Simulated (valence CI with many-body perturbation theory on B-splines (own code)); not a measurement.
# E1 transitions of Cn⁴⁶⁺

Level of theory: relativistic CI+MBPT: six valence electrons over a frozen Dirac-Fock core [Kr] 4d10 4f14, a basis of 9 s, 9 p, 8 d, 6 f, 3 g, 1 h functions for each j, with the one-electron correlation potential Σ1 (screened to all orders), the two-electron term Σ2, the three-electron term Σ3, Breit, model QED; selected single and double excitations, second order for the rest, scaled by the run's own slope (own B-spline code, finite nucleus).

The last digits are not significant, and no measured levels were compared; by estimate large intervals hold to a few tenths of a per cent, small ones and those within an open d or f shell to about a per cent. The list stops below the first excitations out of the core. The start configuration was taken from a lighter ion of the sequence.

Lines 1 to 27 of 27 in falling wavelength, among levels below 2968300 cm⁻¹, chosen from the strongest by gf and those to the six lowest levels. Wavelengths and rates use the calculated energies. Electric multipoles are in the length gauge with retardation, E1 and E2 with the static RPA response of the core. Weak lines are less certain than strong ones. Lines between different terms over intervals too small for the method are left out, as are lines whose strength nearly cancels. The highest levels of a list are the least certain.

Levels are named by their leading jj configuration (3d3/2^4 stands for four electrons in 3d with j = 3/2), which in mixed levels can hold well under half, so a name can repeat and another be missing.

```tsv
λ vac (Å)	Upper	Lower	A (s⁻¹)	S (a.u.) with core polarisation	S without
359.9	(5s^2 5p1/2 5p3/2^3) J=1	(5s^2 5p1/2^2 5p3/2 5d5/2) J=1	1.91e+04	1.32e-06	1.41e-06
327.0	(5s^2 5p1/2 5p3/2^3) J=2	(5s^2 5p1/2^2 5p3/2 5d5/2) J=1	3.65e+05	3.15e-05	3.76e-05
301.2	(5s^2 5p1/2 5p3/2^3) J=2	(5s^2 5p1/2^2 5p3/2 5d5/2) J=3	8.78e+04	5.92e-06	6.98e-06
267.4	(5s^2 5p1/2 5p3/2^3) J=1	(5s^2 5p1/2^2 5p3/2 5d5/2) J=2	1.13e+06	3.19e-05	3.90e-05
248.8	(5s^2 5p1/2 5p3/2^3) J=2	(5s^2 5p1/2^2 5p3/2 5d5/2) J=2	2.25e+06	8.53e-05	1.02e-04
134.4	(5s^2 5p1/2 5p3/2^3) J=1	(5s^2 5p1/2^2 5p3/2 5d3/2) J=1	3.04e+04	1.09e-07	3.21e-07
132.9	(5s^2 5p1/2 5p3/2^3) J=1	(5s^2 5p1/2^2 5p3/2 5d3/2) J=0	2.47e+06	8.59e-06	9.69e-06
129.9	(5s^2 5p1/2 5p3/2^3) J=2	(5s^2 5p1/2^2 5p3/2 5d3/2) J=3	3.54e+06	1.92e-05	2.08e-05
129.7	(5s^2 5p1/2 5p3/2^3) J=1	(5s^2 5p1/2^2 5p3/2 5d3/2) J=2	2.61e+06	8.43e-06	9.73e-06
129.6	(5s^2 5p1/2 5p3/2^3) J=2	(5s^2 5p1/2^2 5p3/2 5d3/2) J=1	7.85e+06	4.21e-05	5.21e-05
125.2	(5s^2 5p1/2 5p3/2^3) J=2	(5s^2 5p1/2^2 5p3/2 5d3/2) J=2	4.42e+05	2.14e-06	3.33e-06
113.0	(5s^2 5p1/2^2 5d3/2^2) J=2	(5s^2 5p1/2^2 5p3/2 5d5/2) J=1	1.58e+08	5.61e-04	6.14e-04
109.7	(5s^2 5p1/2^2 5d3/2^2) J=2	(5s^2 5p1/2^2 5p3/2 5d5/2) J=3	1.13e+08	3.69e-04	4.16e-04
105.5	(5s^2 5p1/2^2 5d3/2^2) J=0	(5s^2 5p1/2^2 5p3/2 5d5/2) J=1	8.49e+07	4.92e-05	5.39e-05
101.9	(5s^2 5p1/2^2 5d3/2^2) J=2	(5s^2 5p1/2^2 5p3/2 5d5/2) J=2	1.73e+07	4.51e-05	5.24e-05
75.76	(5s^2 5p1/2^2 5p3/2 5d3/2) J=1	(5s^2 5p1/2^2 5p3/2^2) J=0	2.42e+10	1.56e-02	1.74e-02
74.12	(5s^2 5p1/2^2 5d3/2^2) J=2	(5s^2 5p1/2^2 5p3/2 5d3/2) J=3	2.92e+10	2.94e-02	3.29e-02
74.01	(5s^2 5p1/2^2 5d3/2^2) J=2	(5s^2 5p1/2^2 5p3/2 5d3/2) J=1	3.74e+10	3.74e-02	4.17e-02
73.75	(5s^2 5p1/2^2 5p3/2 5d3/2) J=2	(5s^2 5p1/2^2 5p3/2^2) J=2	3.61e+10	3.58e-02	4.00e-02
72.55	(5s^2 5p1/2^2 5d3/2^2) J=2	(5s^2 5p1/2^2 5p3/2 5d3/2) J=2	3.92e+10	3.69e-02	4.13e-02
72.31	(5s^2 5p1/2^2 5p3/2 5d3/2) J=1	(5s^2 5p1/2^2 5p3/2^2) J=2	6.59e+10	3.69e-02	4.11e-02
72.20	(5s^2 5p1/2^2 5p3/2 5d3/2) J=3	(5s^2 5p1/2^2 5p3/2^2) J=2	7.62e+09	9.91e-03	1.11e-02
70.74	(5s^2 5p1/2^2 5d3/2^2) J=0	(5s^2 5p1/2^2 5p3/2 5d3/2) J=1	1.34e+11	2.33e-02	2.61e-02
57.05	(5s^2 5p1/2^2 5p3/2 5d5/2) J=2	(5s^2 5p1/2^2 5p3/2^2) J=2	5.39e+11	2.47e-01	2.75e-01
55.99	(5s^2 5p1/2^2 5p3/2 5d5/2) J=1	(5s^2 5p1/2^2 5p3/2^2) J=0	8.48e+11	2.20e-01	2.46e-01
54.86	(5s^2 5p1/2^2 5p3/2 5d5/2) J=3	(5s^2 5p1/2^2 5p3/2^2) J=2	1.53e+12	8.73e-01	9.73e-01
54.08	(5s^2 5p1/2^2 5p3/2 5d5/2) J=1	(5s^2 5p1/2^2 5p3/2^2) J=2	9.25e+10	2.17e-02	2.43e-02
```

The run behind this needed 7.6 min on one thread of Intel Xeon at 2.3 GHz. The host was shared with other jobs, which can slow a run.
